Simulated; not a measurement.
Neutral californium, 98 electrons, occupied as [Rn] 5f10 7s2.

Method: scalar-relativistic Kohn-Sham, PBE, spin-polarised, spherical densities, point nucleus; open shells are filled with parallel spins first (spin-orbit coupling, left out, can overturn this in heavy ions); hard spherical wall at 3.5 bohr; computed with a radial shooting solver on a logarithmic mesh with Libxc functionals.

Energy parts (eV):
| part | energy |
|---|---|
| total | -896455.96 |
| kinetic | 1089187.94 |
| electron-nucleus | -2302957.54 |
| Hartree | 331766.26 |
| exchange-correlation | -14452.63 |

Orbitals (lengths in bohr, moments of r in powers of bohr; r(max) is where P^2 peaks):
| orbital | occ. | eigenvalue (eV) | <1/r> | <r> | r(max) |
|---|---|---|---|---|---|
| 1s up | 1 | -135822.4 | 139.0 | 0.01236 | 0.007183 |
| 1s down | 1 | -135822.4 | 139.0 | 0.01236 | 0.007183 |
| 2s up | 1 | -26017.48 | 32.76 | 0.05189 | 0.04361 |
| 2s down | 1 | -26017.47 | 32.76 | 0.05189 | 0.04361 |
| 2p up | 3 | -21052.33 | 26.21 | 0.04936 | 0.03807 |
| 2p down | 3 | -21052.32 | 26.21 | 0.04936 | 0.03807 |
| 3s up | 1 | -6689.060 | 11.98 | 0.1341 | 0.1240 |
| 3s down | 1 | -6688.567 | 11.98 | 0.1341 | 0.1240 |
| 3p up | 3 | -5332.646 | 10.16 | 0.1401 | 0.1286 |
| 3p down | 3 | -5332.122 | 10.16 | 0.1401 | 0.1286 |
| 3d up | 5 | -4278.713 | 9.354 | 0.1278 | 0.1055 |
| 3d down | 5 | -4278.301 | 9.355 | 0.1278 | 0.1055 |
| 4s up | 1 | -1755.439 | 5.243 | 0.2886 | 0.2754 |
| 4s down | 1 | -1755.125 | 5.243 | 0.2886 | 0.2754 |
| 4p up | 3 | -1314.113 | 4.520 | 0.3140 | 0.2978 |
| 4p down | 3 | -1313.857 | 4.520 | 0.3140 | 0.2978 |
| 4d up | 5 | -912.8762 | 4.080 | 0.3247 | 0.3003 |
| 4d down | 5 | -912.5889 | 4.079 | 0.3247 | 0.3003 |
| 4f up | 7 | -502.0114 | 3.741 | 0.3157 | 0.2577 |
| 4f down | 7 | -501.5440 | 3.741 | 0.3156 | 0.2578 |
| 5s up | 1 | -390.1339 | 2.410 | 0.5893 | 0.5632 |
| 5s down | 1 | -388.6342 | 2.414 | 0.5885 | 0.5627 |
| 5p up | 3 | -250.1500 | 2.051 | 0.6680 | 0.6301 |
| 5p down | 3 | -248.2093 | 2.055 | 0.6669 | 0.6294 |
| 5d up | 5 | -114.7279 | 1.716 | 0.7752 | 0.7047 |
| 5d down | 5 | -112.4394 | 1.720 | 0.7741 | 0.7034 |
| 5f up | 7 | 6.9374 | 1.138 | 1.165 | 0.8762 |
| 5f down | 3 | 9.1365 | 1.126 | 1.182 | 0.8759 |
| 6s up | 1 | -45.8084 | 1.011 | 1.310 | 1.189 |
| 6s down | 1 | -43.7397 | 1.003 | 1.318 | 1.192 |
| 6p up | 3 | -14.0229 | 0.7856 | 1.622 | 1.456 |
| 6p down | 3 | -12.5488 | 0.7762 | 1.637 | 1.466 |
| 6d up | 0 | 14.5443 | 0.6059 | 2.005 | 1.982 |
| 6d down | 0 | 15.4009 | 0.5997 | 2.018 | 2.004 |
| 6f up | 0 | 44.3433 | 0.6413 | 2.153 | 2.472 |
| 6f down | 0 | 45.0822 | 0.6504 | 2.144 | 2.481 |
| 7s up | 1 | 19.4472 | 0.5983 | 2.203 | 2.422 |
| 7s down | 1 | 20.1625 | 0.5992 | 2.205 | 2.430 |
| 7p up | 0 | 37.6217 | 0.6353 | 2.179 | 2.606 |
| 7p down | 0 | 38.4694 | 0.6382 | 2.174 | 2.613 |

The highest occupied level is 7s down at 20.163 eV. The configuration is held as typed, so some empty levels lie below it. Spin moment in Bohr magnetons: 4. Summed over all electrons, <r^2> = 63.27 bohr^2, which gives a Langevin (diamagnetic) susceptibility term of -50.1 x 10^-6 cm^3/mol.

Run time: the calculation behind this needed 0.41 s on one thread (processor not recorded).
